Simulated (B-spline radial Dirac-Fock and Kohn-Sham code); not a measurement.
**Hs⁺: non-radiative channels of the 3s vacancy**

System: the Hs⁺ ion in the configuration [Rn] 5f14 6d5 7s2 (predicted ground configuration).

Input file task.json (cfg lists n, l and occupation; rrms is the nuclear radius in fm):

```json
{"items": [{
  "Z": 108,
  "q": 1,
  "cfg": [[1, 0, 2], [2, 0, 2], [2, 1, 6], [3, 0, 2], [3, 1, 6], [3, 2, 10], [4, 0, 2], [4, 1, 6], [4, 2, 10], [4, 3, 14], [5, 0, 2], [5, 1, 6], [5, 2, 10], [5, 3, 14], [6, 0, 2], [6, 1, 6], [6, 2, 5], [7, 0, 2]],
  "A": 269,
  "rrms": 5.9666,
  "do": ["binding", "quiet", "decay"],
  "holes": ["K", "L1", "L2", "L3", "M1", "M2", "M3", "M4", "M5", "N1", "N2", "N3", "N4", "N5", "N6", "N7"]
}]}
```

Launch: `python xray_run.py task.json out`

Level of theory: one-electron (LDA, Dirac) transition rates at Dirac-Fock energies; a radial B-spline solver. Kinetic energies are configuration averages from the vacuum level; the two-hole energies are estimated from single-hole states.

```
transition  kinetic energy (eV)  width (meV)  share (%)
   M1-M2O3                50.08          435        2.0
   M1-M3N2                117.8         1010        4.7
   M1-M2O4                202.5          263        1.2
   M1-M2O5                227.1          317        1.5
   M1-M4N1                629.2          582        2.7
   M1-M3N3                723.6          369        1.7
   M1-M5N1               1002.5          759        3.6
   M1-M3N5               1184.2          624        2.9
   M1-M4N3               1466.6          306        1.4
   M1-M3N6               1657.2         4120       19.4
   M1-M3N7               1687.6         4740       22.3
   M1-M5N3               1840.1          302        1.4
   M1-M3O1               1885.5          223        1.0
   M1-M4N5               1927.9          178        0.8
   M1-M3O2               1988.6          252        1.2
   M1-M5N4               2198.9          216        1.0
   M1-M5N5               2302.7          273        1.3
   M1-M4N6               2405.5          210        1.0
   M1-M4N7               2432.0          219        1.0
   M1-M3O6               2512.4          511        2.4
   M1-M3O7               2517.4          573        2.7
   M1-M5N6               2775.1          288        1.4
   M1-M5N7               2806.8          384        1.8
   M1-N1N5               5260.8          224        1.1
```

Coster-Kronig rates are the weakest part of this model and often come out 1.5 to 2.5 times too large. The listed channels hold 82 % of the non-radiative rate. Summed by principal shells, of 21.3 eV in all: MMN 70.7 %, MMO 17.3 %, MNN 6.6 %, MNO 2.5 %, MMP 2.2 %, MNP 0.3 %.

Values without a named source are computed, but for edge energies of neutral atoms, which are taken from tables.
